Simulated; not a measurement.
Gas-phase electronic energies from the program, PBE0-D4/def2-TZVP geometries. CCSD(T)/CBS adds triple-zeta CCSD(T) − MP2 to the extrapolated MP2 energy (def2 sets, frozen cores). Functionals use def2-TZVPP. B3LYP here is the variant with VWN-RPA as its local correlation; programs differ in this. For Ge outer-core shells are correlated without core-valence functions, which leaves a few kJ/mol of doubt a bond. Scalar relativity is left out up to krypton.

`[SiH3][GeH]1[CH2][AlH]1` → `[GeH3][Al]1[CH2][SiH2]1`  (isomerisation)

```tsv
level	ΔE (kcal/mol)	difference from CCSD(T)/CBS
B3LYP-D4	2.0	-0.6
ωB97X-V	1.2	-1.4
PBE	-0.3	-2.9
PBE0	-0.2	-2.8
MP2/def2-TZVPP	3.4	0.8
SCS-MP2/def2-TZVPP	3.1	0.5
HF/def2-QZVPP	1.2	-1.4
MP2/def2-QZVPP	3.9	1.3
SCS-MP2/def2-QZVPP	3.4	0.8
HF/CBS(def2)	1.2	-1.4
CCSD(T)/CBS	2.6	0
```

Largest T1 diagnostic among the species: 0.013.

The D4 term adds +1.0 kcal/mol with B3LYP and +0.5 kcal/mol with PBE0; it sums over pairs of atoms, weighted by their polarisabilities, and B3LYP, whose exchange is more repulsive, gets the larger term.

CCSD(T)/CBS has its own doubt, a few kJ/mol and more with outer-core shells, so smaller differences from it don't rank the levels.

Wall-clock times of runs on species here (11 atoms): PBE0-D4/def2-TZVPP single point (2 runs), 4.5 s each; wB97X-V/def2-TZVPP single point (2 runs), 12 s each; MP2/def2-QZVPP single point (2 runs), 32 to 37 s each; CCSD(T)/def2-TZVPP single point (2 runs), 3 to 3.3 min each. They ran on 4 threads of Arm Neoverse V1. The hosts were shared, so the times are rough. The program was a development build.
